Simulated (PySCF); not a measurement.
Isomers of C7H13FO2. Method used: PBE0-D3(BJ)/def2-SVP geometry optimisation, gas phase (PySCF). Energies are electronic, without zero-point or thermal terms, for one conformer each. No frequencies were run at this level. Point groups hold within 0.08 Å.

**Question.** Order them by energy at this level, lowest first, and give relative energies in kcal/mol.
A. `[CH3:1][O:2][C@@H:3]1[CH2:4][CH2:5][C@@H:6]([CH2:7][F:8])[CH2:9][O:10]1` with C1–O2–C3–C4 -172°, C5–C6–C7–F8 -55°, O2–C3–C4–C5 -71°, C3–C4–C5–C6 -50°, C4–C5–C6–C7 -71°, C5–C6–C9–O10 -56°
B. `[CH3:1][CH2:2][C@@H:3]1[CH2:4][O:5][CH2:6][C@@H:7]([CH2:8][F:9])[O:10]1` with C1–C2–C3–C4 -178°, C6–C7–C8–F9 -65°, C2–C3–C4–O5 -174°, C3–C4–O5–C6 60°, C4–O5–C6–C7 -59°, O5–C6–C7–C8 -72°
C. `[CH3:1][O:2][CH2:3][C@@:4]([F:5])([O:6][CH3:7])[CH:8]1[CH2:9][CH2:10]1` with C1–O2–C3–C4 -78°, O2–C3–C4–F5 60°, C3–C4–O6–C7 177°, C3–C4–C8–C9 -52°

**Answer.** A (0.0), B (6.4), C (28.2).

As drawn, the highest has a three-membered ring, which the lowest lacks.

```json
{"SMILES": "CO[C@@H]1CC[C@@H](CF)CO1", "E (Eh)": "-523.89942", "E rel (kcal/mol)": "0.0", "dipole (D)": "1.71", "point group": "C1", "A, B, C (MHz)": "3093, 791.2, 725.0"}
{"SMILES": "CC[C@@H]1COC[C@@H](CF)O1", "E (Eh)": "-523.88925", "E rel (kcal/mol)": "6.4", "dipole (D)": "1.82", "point group": "C1", "A, B, C (MHz)": "2115, 892.9, 700.9"}
{"SMILES": "COC[C@@](F)(OC)C1CC1", "E (Eh)": "-523.85442", "E rel (kcal/mol)": "28.2", "dipole (D)": "1.19", "point group": "C1", "A, B, C (MHz)": "1703, 1162, 858.1"}
```

**Question.** How do the relative energies change in single points at PBE0/pcSseg-1 (no added dispersion term) on the same geometries?

**Answer.** 
| SMILES | PBE0-D3(BJ)/def2-SVP (kcal/mol) | PBE0/pcSseg-1 (kcal/mol) | shift |
| --- | --- | --- | --- |
| CO[C@@H]1CC[C@@H](CF)CO1 | 0.0 | 0.0 | 0.0 |
| CC[C@@H]1COC[C@@H](CF)O1 | 6.4 | 5.7 | -0.7 |
| COC[C@@](F)(OC)C1CC1 | 28.2 | 27.9 | -0.3 |

Each column counts from its own lowest isomer. The order is unchanged; the largest shift is 0.7 kcal/mol.

**Question.** As an exercise, what shares would exp(−E/RT) give at 2000 K from these electronic energies alone (no entropy, no degeneracies)?

**Answer.** RT = 3.974 kcal/mol: CO[C@@H]1CC[C@@H](CF)CO1 83.2 %, CC[C@@H]1COC[C@@H](CF)O1 16.7 %, COC[C@@](F)(OC)C1CC1 0.1 %.

Wall-clock times with 23 atoms in the input: PBE0/pcSseg-1 NMR shielding (3 runs), 48 to 99 s each; PBE0-D3(BJ)/def2-SVP geometry optimisation (3 runs), 3.6 to 4.8 min each. They ran on one thread of Arm Neoverse N1 or Arm Neoverse V2 (where recorded). The times give a sense of scale, and aren't a controlled comparison. Some hosts were shared, so the times are rough.
